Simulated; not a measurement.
Question: These are the eigenvalues of the occupied orbitals of an atom or ion with whole-number occupations (Ry). Calculated with a radial shooting solver on a logarithmic mesh with Libxc functionals: non-relativistic Kohn-Sham, TPSS, spin-polarised, spherical densities, point nucleus; meta-GGA in the generalised Kohn-Sham scheme.

| orbital | eigenvalue |
|---|---|
| 1s up | -8079.913 |
| 1s down | -8079.905 |
| 2s up | -1421.317 |
| 2s down | -1421.312 |
| 2p up | -1377.111 |
| 2p down | -1377.103 |
| 3s up | -370.4473 |
| 3s down | -370.3689 |
| 3p up | -348.6823 |
| 3p down | -348.6090 |
| 3d up | -308.1592 |
| 3d down | -308.1039 |
| 4s up | -102.7120 |
| 4s down | -102.6882 |
| 4p up | -92.50089 |
| 4p down | -92.47157 |
| 4d up | -73.47629 |
| 4d down | -73.43456 |
| 4f up | -47.05551 |
| 4f down | -46.98471 |
| 5s up | -29.88772 |
| 5s down | -29.62326 |
| 5p up | -25.80982 |
| 5p down | -25.52647 |
| 5d up | -18.60119 |
| 5d down | -18.27780 |
| 6s up | -11.10458 |
| 6s down | -10.68736 |
| 5f up | -10.03671 |
| 6p up | -9.70440 |

Which element is it, and in what charge state? The configuration may be excited. Open shells, if any, are filled with parallel spins first.

Answer: Z = 96, curium, charge +9: Cm9+ in [Hg] 5f5 6p2. The list shows which subshells hold electrons but not how many an open one holds; the 1s level, -4040 hartree, gives Z - s = 89.9 by -(Z - s)^2/2, which with screening narrows Z to a few neighbours, and the depths of the outer levels then fix element, charge and occupations together.

The run behind this needed 0.22 s of wall time on one thread (processor not recorded).
